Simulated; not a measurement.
One start relaxed at several levels (unnamed code in def2-TZVP; PBE unrestricted, r2SCAN unrestricted, B3LYP (VWN5) unrestricted, PBE0 unrestricted): Ge(Me)4, multiplicity 1.

```xyz
17

C     -0.1764    -1.0638    -1.6614
Ge     0.0242     0.0145     0.0000
C     -0.0862     1.9112    -0.4407
C     -1.4903    -0.4441     1.2385
C      1.7302    -0.4484     0.8088
H     -1.1840    -0.9016    -2.1180
H     -0.1639    -2.1670    -1.4560
H      0.5400    -0.8412    -2.3829
H      0.2916     2.5600     0.4416
H     -1.0799     2.2545    -0.6227
H      0.5727     2.1861    -1.2650
H     -2.4357    -0.1968     0.8150
H     -1.4394    -1.5172     1.4983
H     -1.3986     0.1326     2.2038
H      1.8540    -1.4668     1.0442
H      2.5623    -0.1633     0.1413
H      1.8793     0.1514     1.7554
```
Charge 0, spin multiplicity 1.

Bonds are judged by distance (1.2 times the sum of covalent radii, 1.32 for bridging hydrogen, 1.5 where pieces are held stiffly; atoms across a flat four-ring of two O, N, S or halogen bridges, and doubly bridged s-block atoms, are not joined).

```csv
level,first stationary point,lowering from it (kcal/mol),final structure,point group,C–Ge bonds (Å),C–H bonds (Å),lowest mode (cm⁻¹),"rough cost (core-s, shared machine)"
PBE,minimum,0.0,"same bonds, tetrahedral",Td,1.976 to 1.977,1.099,112,1000
r2SCAN,minimum,0.0,"same bonds, tetrahedral",Td,1.960,1.092,118,2000
B3LYP (VWN5),minimum,0.0,"same bonds, tetrahedral",Td,1.976,1.091,116,2000
PBE0,minimum,0.0,"same bonds, tetrahedral",Td,…,1.092,…,2000
```

Estimate the withheld PBE0 entries.


- PBE0, C–Ge bonds (Å): 1.961
- PBE0, lowest mode (cm⁻¹): 117

No other multiplicity that converged ends lower. At the end point <S²> = 0.00.
